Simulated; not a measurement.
A set of 12 reactions (group exchange), with CCSD(T)/CBS values in kJ/mol:

```json
{"reaction": "`[CH3][AlH][CH2][GeH3]` + `[GaH3]` → `[CH3][AlH][CH2][GaH2]` + GeH₄", "ΔE": "-23.9"}
{"reaction": "`F[SiH](F)[CH2][GeH3]` + `C1CO1` → `[GeH3][CH]1CO1` + `C[SiH](F)F`", "ΔE": "11.0"}
{"reaction": "`N[SiH2][AlH][TeH]` + `[AlH2][NH][SiH3]` → `[SiH3][NH][AlH][TeH]` + `N[SiH2][AlH2]`", "ΔE": "7.7"}
{"reaction": "`F[SiH2]CS` + `C=C` → `C=CC[SiH2]F` + H₂S", "ΔE": "-25.0"}
{"reaction": "`[CH3][Zn][Te]C` + CH₄ → `C[Te]C` + `[CH3][ZnH]`", "ΔE": "160.8"}
{"reaction": "`CC(=O)CC(=O)C(C)C` + CH₄ → `CCC(C)=O` + `CC(C)C=O`", "ΔE": "33.1"}
{"reaction": "`FC(F)(F)[O][SnH3]` + `CB[SiH3]` → `[SiH3]B[CH2][SnH3]` + `OC(F)(F)F`", "ΔE": "17.2"}
{"reaction": "`OCNBF` + `CC(Br)Br` → `CBNCO` + `FC(Br)Br`", "ΔE": "185.8"}
{"reaction": "`N[SiH2][SiH2]N` + `C=C([SiH3])CF` → `N[SiH2][SiH2][SiH3]` + `C=C(N)CF`", "ΔE": "64.5"}
{"reaction": "`BCCBC` + `C=C1CO1` → `BC1OC1=C` + `CBCC`", "ΔE": "-19.6"}
{"reaction": "`CC(N)CN` + BH₃ → `BCC(C)N` + NH₃", "ΔE": "-78.7"}
{"reaction": "`NBC(F)F` + `CCN` → `NBCCN` + `FCF`", "ΔE": "-1.1"}
```

Program: an electronic-structure code. Geometries: PBE0-D4/def2-TZVP. ΔE: electronic, gas phase. CBS: MP2 limit from def2 TZ/QZ plus the TZ coupled-cluster correction, frozen cores. This one scheme is used for every species. DFT in def2-TZVPP. Elements past krypton have def2 core potentials. For Br, Ga, Ge, Sn, Te outer-core shells are correlated without core-valence functions, which leaves a few kJ/mol of doubt a bond. Scalar relativity is left out up to krypton. Each species was taken in one conformer, which may not be the lowest.

Question: Give the mean, mean absolute and largest difference (level minus CCSD(T)/CBS, kJ/mol) for: PBE-D4, PBE0-D4, ωB97M-V, r2SCAN, PBE0, HF/def2-TZVPP, MP2/def2-TZVPP, SCS-MP2/def2-TZVPP, CCSD/def2-TZVPP, HF/def2-QZVPP, MP2/def2-QZVPP, SCS-MP2/def2-QZVPP, HF/CBS(def2), CCSD/CBS(def2). (Best estimate.)

Answer: The calculation gave: 
```tsv
level	mean	mean absolute	largest
PBE-D4	-5.1	7.4	-29.0
PBE0-D4	-3.3	4.3	-22.6
ωB97M-V	-0.3	2.9	-9.9
r2SCAN	-2.1	5.7	-17.1
PBE0	-3.6	5.0	-24.0
HF/def2-TZVPP	5.7	8.8	35.0
MP2/def2-TZVPP	-0.1	3.7	8.2
SCS-MP2/def2-TZVPP	1.0	3.5	-7.6
CCSD/def2-TZVPP	-0.2	2.6	-7.3
HF/def2-QZVPP	5.9	8.9	36.9
MP2/def2-QZVPP	0.5	3.1	8.9
SCS-MP2/def2-QZVPP	1.6	2.9	9.0
HF/CBS(def2)	5.9	8.9	37.1
CCSD/CBS(def2)	0.7	1.7	5.2
```

The largest T1 diagnostic in the set is 0.014, for `[CH3][ZnH]` (customary mark 0.02).

CCSD(T)/CBS is a level of theory with its own doubt, and the functionals carry their triple-zeta basis error, so these figures describe this set and don't rank the functionals.

Wall times of runs on species here (3 to 21 atoms): PBE-D4/def2-TZVPP single point (47 runs), 0.2 to 5.5 s each on 2 to 4 threads, plus one NVIDIA H100 GPU for one of the runs; wB97M-V/def2-TZVPP single point (47 runs), 0.7 to 22 s each on 2 to 4 threads, plus one NVIDIA H100 GPU for one of the runs; MP2/def2-QZVPP single point (37 runs), 2.4 to 43 s each on 2 to 4 threads, plus one NVIDIA H100 GPU for 4 of the runs; PBE0-D4/def2-TZVP vibrational analysis (34 runs), 1.7 s to 3.9 min each on 2 to 4 threads, plus one NVIDIA H100 GPU for 2 of the runs. They ran on various AMD EPYC, Arm Neoverse and Intel Xeon processors (where recorded). Some hosts and some GPUs were shared with other jobs. The program was a development build.
